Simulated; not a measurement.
Consider the ligand exchange at the In–C bond: `C=[C]([SiH3])[InH2]` + `N=C=O` → `O=C=[N][InH2]` + `C=C[SiH3]`.

Gas-phase electronic energies from the program, PBE0-D4/def2-TZVP geometries. CBS: MP2 limit from def2 TZ/QZ plus the TZ coupled-cluster correction, frozen cores. This one scheme is used for every species. def2 core potentials past Kr. For In outer-core shells are correlated without core-valence functions, which leaves a few kJ/mol of doubt a bond. One conformer a species, not always the lowest.

`C=[C]([SiH3])[InH2]`:

Z-matrix (Å, degrees):
```
Si
C 1 1.855
H 1 1.490 2 110.3
H 1 1.490 2 110.3 3 -118.1
H 1 1.491 2 111.2 3 120.9
In 2 2.153 1 122.5 3 59.1
C 2 1.338 1 120.7 3 -120.9
H 6 1.728 2 114.4 1 -179.8
H 6 1.722 2 122.1 1 0.3
H 7 1.090 2 123.0 1 180.0
H 7 1.092 2 122.3 1 -0.0
```

`N=C=O`:

Cartesian coordinates in Å:
```
N -0.511 0.281 0.497
C 0.473 -0.090 -0.099
O 1.492 -0.401 -0.559
H -1.455 0.210 0.161
```

`O=C=[N][InH2]`:

Cartesian coordinates in Å:
```
O 1.577 -0.908 -2.215
C 1.032 -0.761 -1.189
N 0.501 -0.664 -0.117
In -0.773 0.533 0.947
H -1.031 -0.089 2.509
H -1.307 1.889 0.064
```

`C=C[SiH3]`:

Cartesian coordinates in Å:
```
C 0.096 1.415 -0.611
C -0.595 0.418 -0.064
Si 0.182 -1.186 0.463
H 1.166 1.342 -0.781
H -0.374 2.347 -0.913
H -1.666 0.555 0.079
H -0.018 -1.418 1.920
H 1.638 -1.139 0.167
H -0.430 -2.334 -0.261
```

```
              species  CCSD(T)/def2-TZVPP energy (Eh)
`C=[C]([SiH3])[InH2]`                      -558.75219
              `N=C=O`                      -168.43840
      `O=C=[N][InH2]`                      -358.52975
          `C=C[SiH3]`                      -368.69416
```

Task: Work out ΔE.

Result: ΔE = (-358.52975) + (-368.69416) − (-558.75219) − (-168.43840) = -0.03332 Eh = -87.5 kJ/mol. CCSD(T)/CBS gives -88.7 kJ/mol.

Largest T1 diagnostic among the species: 0.018.

Leaving LDA and LC-ωPBE aside and taking each functional with its dispersion term where it has one, the values, not all of them listed here, spread over 16.0 kJ/mol, from BHLYP-D4 to PBE-D4. LDA lies +7.9 kJ/mol from PBE without D4. From BLYP to BHLYP (50 % exact exchange), in def2-TZVPP and without D4, ΔE moves by −9.9 kJ/mol.

Wall times of runs on species here (4 to 11 atoms): BHLYP-D4/def2-TZVPP single point (4 runs), 1 to 2.8 s each; PBE0-D4/def2-TZVPP single point (4 runs), 0.8 to 2.5 s each; PBE-D4/def2-TZVPP single point (4 runs), 0.7 to 2.2 s each; CCSD(T)/def2-TZVPP single point (4 runs), 3.2 s to 2.3 min each; PBE0-D4/def2-TZVP relaxation (4 runs), 13 to 34 s each; PBE0-D4/def2-TZVP vibrational analysis (4 runs), 16 s to 2.3 min each. They ran on 2 to 4 threads of Arm Neoverse V2 or Intel Xeon 6975P-C (where recorded). Some hosts were shared, so the times are rough. The program was a development build.
